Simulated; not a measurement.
**Reading a saddle point**

A first-order saddle point of CH7GaO2, singlet, PBE0-D4/def2-TZVP, with one imaginary mode of 1566i cm⁻¹:

```xyz
11
angstrom
Ga -0.4813 0.4939 -0.1203
H 1.0205 1.2210 -0.7393
O -1.6052 0.0939 -1.4527
O -1.0657 1.2568 1.3817
H 1.1606 0.2436 -0.2590
C 0.8897 -1.0475 0.4550
H -1.1910 0.0667 -2.3169
H -1.8653 1.7687 1.2441
H 0.4582 -1.9192 -0.0416
H 0.7033 -1.0694 1.5307
H 1.9761 -1.1087 0.3183
```

Program: an electronic-structure code. Basis: def2-TZVPP and def2-QZVPP. Cores are frozen in the correlated methods. Filled d shells of the heavier atoms are correlated. The def2 sets are not built for correlating such inner shells, so the correlated values are less sure here. Extrapolation: Hartree–Fock as exp(−7.88 √X), correlation as X^−2.97.

Task: Which contacts change along the imaginary mode, and what lies on either side? (Judge from chemistry; the calculation decides.)

Result: The calculation gives: The step is GaH₃O₂ ([OH][GaH][OH]) + CH₄ → CH₅GaO₂ ([CH3][Ga]([OH])[OH]) + H₂, with the molecules in contact on both sides. Shortening one way: Ga1–C6, H2–H5; lengthening the same way: Ga1–H2, H5–C6.
```
  pair  one side (Å)  saddle (Å)  other side (Å)
Ga1–C6          3.21        2.14            1.95
 H2–H5          3.07        1.10            0.75
Ga1–H2          1.55        1.78            2.87
 H5–C6          1.09        1.50            3.63
```

Task: Which side is lower, and how far does the saddle lie above each? (Judge from chemistry; the value comes from the calculation.)

Result: By the calculation: The side with Ga1–H2, H5–C6 short is lower by 7.06 kcal/mol; the saddle lies 56.24 kcal/mol above it and 49.18 kcal/mol above the other (CCSD(T) at an estimated basis limit (MP2 extrapolated from triple and quadruple zeta, plus CCSD(T) − MP2 in triple zeta); electronic energies).

T1 diagnostic: at most 0.014.

Labels in which every atom is bracketed show which atoms are joined, not bond orders.

For scale, one of the runs: CCSD(T)/def2-TZVPP, 239 basis functions, launched by `dft run in.yaml --threads 8 --pin off --events-out ev --progress --plain --max-ram 19148MiB`. The run took 22 s on 8 CPU threads of an Intel Xeon 6975P-C (shared host), with 5.3 GiB of host memory at its peak.
